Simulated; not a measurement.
Os VII, 70 electrons, occupied as [Xe] 4f(5/2: 5, 7/2: 8) 5d(3/2: 3, 5/2: 0) (not the ground configuration).

Method: Dirac Kohn-Sham, BLYP, spin-unpolarised, spherical densities, finite nucleus; Fermi nuclear charge, rms radius 5.4126 fm; computed with a radial shooting solver on a logarithmic mesh with Libxc functionals.

Energy parts (hartree):
| part | energy |
|---|---|
| total | -17269.3728 |
| kinetic | 19595.7067 |
| electron-nucleus | -43029.5683 |
| Hartree | 6502.9725 |
| exchange-correlation | -338.4836 |

Orbitals (lengths in bohr, moments of r in powers of bohr; <r^-3> diverges for s and p1/2; r(max) is where P^2 peaks):
orbital  occ.  eigenvalue (hartree)  <r^-3>      <r>   r(max)
1s1/2       2             -2713.387       -  0.01774  0.01103
2s1/2       2             -475.0987       -  0.07427  0.06361
2p1/2       2             -455.1340       -  0.06130  0.04710
2p3/2       4             -398.8544   17920  0.06949  0.05415
3s1/2       2             -113.2249       -   0.1934   0.1791
3p1/2       2             -104.2687       -   0.1835   0.1674
3p3/2       4             -91.99642    4098   0.1986   0.1818
3d3/2       4             -76.94751   711.4   0.1734   0.1421
3d5/2       6             -74.28939   599.2   0.1781   0.1461
4s1/2       2             -26.55207       -   0.4309   0.4049
4p1/2       2             -22.78688       -   0.4345   0.4039
4p3/2       4             -19.88285   971.8   0.4677   0.4338
4d3/2       4             -13.69091   149.8   0.4797   0.4284
4d5/2       6             -13.15002   123.6   0.4908   0.4377
4f5/2       5              -5.29541   24.55   0.5364   0.3996
4f7/2       8              -5.18771   23.41   0.5435   0.4042
5s1/2       2              -6.39907       -   0.9780   0.9013
5p1/2       2              -5.18484       -    1.051   0.9535
5p3/2       4              -4.67577   169.7    1.132    1.027
5d3/2       3              -2.95823   18.46    1.384    1.208
5d5/2       0              -2.89251   15.18    1.413    1.236

The highest occupied level is 5d3/2 at -80.498 eV. Summed over all electrons, <r^2> = 26.87 bohr^2, which gives a Langevin (diamagnetic) susceptibility term of -21.3 x 10^-6 cm^3/mol. The density falls to 0.001 e/bohr^3 at r = 2.84 bohr.

Cost: the run behind this took 0.14 s (wall time) on one thread (processor not recorded).
